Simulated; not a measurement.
fac-Ir(salicylaldiminate)3 (C21H18IrN3O3), relaxed as a singlet with RKS PBE-D4/def2-SVP, starting from the GFN2-xTB geometry. Force threshold 0.03 eV/Å.

In the def2 sets Ir takes a core potential; there is no spin–orbit coupling. Single mean-field runs in def2-SVP are fitted with def2-universal-jkfit. The restricted singlet is unstable towards broken spin symmetry in Hartree–Fock (as tested in another run); at PBE-D4/def2-SVP this wasn't settled. Another isomer (singlet) lies 0.09 eV lower at PBE0-D4/def2-TZVP; other spin states weren't run for this one.

Start:

Cartesian coordinates in Å:
```
C 0.013 -1.337 -2.476
C 0.486 -1.198 -3.815
C 0.527 -2.247 -4.685
C 0.094 -3.522 -4.291
C -0.373 -3.703 -3.021
C -0.438 -2.645 -2.086
C -0.941 -2.942 -0.799
C -0.431 2.775 -0.064
C 0.266 4.015 0.047
C -0.287 5.199 -0.342
C -1.587 5.243 -0.871
C -2.295 4.083 -0.991
C -1.765 2.833 -0.596
C -2.587 1.695 -0.760
C 1.781 -0.953 1.957
C 3.116 -1.431 2.113
C 3.717 -1.527 3.333
C 3.032 -1.159 4.501
C 1.749 -0.703 4.403
C 1.083 -0.590 3.160
C -0.247 -0.112 3.175
Ir -0.536 -0.196 0.230
N -1.123 -2.114 0.182
N -2.311 0.474 -0.423
N -1.042 0.023 2.159
O 0.015 -0.299 -1.740
O 0.172 1.724 0.322
O 1.309 -0.897 0.777
H 0.822 -0.215 -4.105
H 0.900 -2.099 -5.689
H 0.134 -4.346 -4.987
H -0.710 -4.681 -2.705
H -1.215 -3.988 -0.644
H -1.472 -2.545 1.034
H 1.266 3.969 0.450
H 0.278 6.115 -0.245
H -2.013 6.186 -1.178
H -3.298 4.104 -1.397
H -3.564 1.895 -1.206
H -3.038 -0.198 -0.654
H 3.635 -1.707 1.208
H 4.733 -1.889 3.405
H 3.519 -1.236 5.461
H 1.210 -0.416 5.296
H -0.630 0.149 4.164
H -1.953 0.410 2.390
```

Question: Estimate the energy that the relaxation releases and the steps that it takes.

Answer: 40.0 kJ/mol, in 8 steps; 30 s on 4 threads of AMD EPYC 7R13 on a shared host and a share (37 GiB) of an NVIDIA H100 80GB HBM3. No frequencies were taken in this run, so the end may be a saddle point.

Question: Does the start keep its bonding and symmetry?

Answer: By distances, no bond broke or formed. The bond that changes most is C8–O27, from 1.27 to 1.30 Å (atoms count from 1). Point group C3 at the start, C3 at the end, both within 0.05 Å.

Question: Predict the relaxed structure.

Answer: 
Cartesian coordinates in Å:
```
C 0.091 -1.356 -2.495
C 0.574 -1.244 -3.839
C 0.527 -2.310 -4.725
C -0.004 -3.566 -4.332
C -0.476 -3.713 -3.038
C -0.451 -2.642 -2.091
C -0.953 -2.923 -0.781
C -0.391 2.808 -0.132
C 0.297 4.062 -0.045
C -0.323 5.259 -0.371
C -1.673 5.290 -0.808
C -2.368 4.096 -0.908
C -1.772 2.838 -0.582
C -2.587 1.673 -0.741
C 1.844 -0.899 1.964
C 3.188 -1.360 2.143
C 3.742 -1.528 3.403
C 2.994 -1.245 4.576
C 1.692 -0.793 4.441
C 1.078 -0.608 3.164
C -0.268 -0.121 3.156
Ir -0.461 -0.168 0.198
N -1.050 -2.077 0.221
N -2.247 0.433 -0.468
N -1.021 0.087 2.098
O 0.180 -0.300 -1.741
O 0.277 1.740 0.194
O 1.415 -0.773 0.742
H 0.988 -0.268 -4.132
H 0.913 -2.177 -5.748
H -0.035 -4.407 -5.039
H -0.887 -4.682 -2.709
H -1.293 -3.960 -0.600
H -1.404 -2.479 1.097
H 1.343 4.026 0.289
H 0.246 6.199 -0.291
H -2.156 6.243 -1.067
H -3.416 4.096 -1.252
H -3.607 1.841 -1.136
H -2.962 -0.272 -0.685
H 3.761 -1.571 1.228
H 4.781 -1.883 3.491
H 3.442 -1.378 5.571
H 1.094 -0.562 5.339
H -0.713 0.100 4.144
H -1.952 0.476 2.297
```
Bond lengths: 21 × C–C 1.39 to 1.45 Å; 3 × C–O 1.30 Å; 3 × Ir–N 2.00 Å; 3 × Ir–O 2.05 Å; 3 × C–N 1.31 Å; 15 × C–H 1.10 to 1.11 Å; 3 × H–N 1.03 Å.
